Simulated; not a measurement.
`[BH2][GaH][Se]C` + H–F → `C[Se][GaH][F]` + BH₃ at 500 K and 1 bar (cleavage of the Ga–B bond).

Calculated with an electronic-structure code (gas phase, PBE0-D4/def2-TZVP geometries, no zero-point term in ΔE). CBS: MP2 limit from def2 TZ/QZ plus the TZ coupled-cluster correction, frozen cores. This one scheme is used for every species. For Ga, Se outer-core shells are correlated without core-valence functions, which leaves a few kJ/mol of doubt a bond. Scalar relativity is left out up to krypton. Each species was taken in one conformer, which may not be the lowest.

```json
{"species": "`[BH2][GaH][Se]C`", "CCSD(T)/CBS energy (Eh)": "-4391.09380", "H − E (kJ/mol)": "218.9", "S (J/(mol·K))": "447.2"}
{"species": "H–F", "CCSD(T)/CBS energy (Eh)": "-100.39570", "H − E (kJ/mol)": "39.4", "S (J/(mol·K))": "188.7"}
{"species": "`C[Se][GaH][F]`", "CCSD(T)/CBS energy (Eh)": "-4464.97288", "H − E (kJ/mol)": "166.2", "S (J/(mol·K))": "414.0"}
{"species": "BH₃", "CCSD(T)/CBS energy (Eh)": "-26.55200", "H − E (kJ/mol)": "86.8", "S (J/(mol·K))": "208.8"}
```

H − E and S are ideal-gas, rigid-rotor, harmonic terms from PBE0-D4/def2-TZVP, for one conformer and one mirror image of each species. 1 Eh = 2625.50 kJ/mol, R = 8.31446 J/(mol·K).

Task: By hand: ΔE, ΔH, ΔS and ΔG.

Result: ΔE = (-4464.97288) + (-26.55200) − (-4391.09380) − (-100.39570) = -0.03538 Eh = -92.9 kJ/mol. Δ(H − E) = 166.2 + 86.8 − 218.9 − 39.4 = -5.3, so ΔH = -98.2 kJ/mol. ΔS = 414.0 + 208.8 − 447.2 − 188.7 = -13.1 J/(mol·K). ΔG = -98.2 − 500 × (-13.1)/1000 = -91.7 kJ/mol.

Task: By hand: the equilibrium constant, and the temperature at which ΔG would vanish if ΔH and ΔS stayed fixed.

Result: log₁₀ K = −ΔG/(RT ln 10) = 9.6. ΔG = 0 at ΔH/ΔS = 7496 K, far beyond where these terms or the molecules hold.

The number of gas molecules stays the same, so ΔS is small and ΔH decides. A doubt of 5 kJ/mol in ΔE shifts log₁₀ K by 0.5 here. Other conformers and mirror images would add mixing entropy, several J/(mol·K) or more a flexible species. Modes under 60 cm⁻¹, often nearly free rotors, make the harmonic entropy too high. These are equilibria of isolated gas molecules and say nothing of rates. Largest T1 diagnostic: 0.012 (customary marks: 0.02 for closed shells, 0.045 for open ones).

Wall times of runs on species here (2 to 10 atoms): PBE0-D4/def2-TZVP relaxation (4 runs), 0.76 s to 2 min each; PBE0-D4/def2-TZVP vibrational analysis (4 runs), 1.2 s to 2.2 min each. They ran on 2 to 4 threads of Intel Xeon Platinum 8488C (where recorded). Some hosts were shared, so the times are rough. The program was a development build.
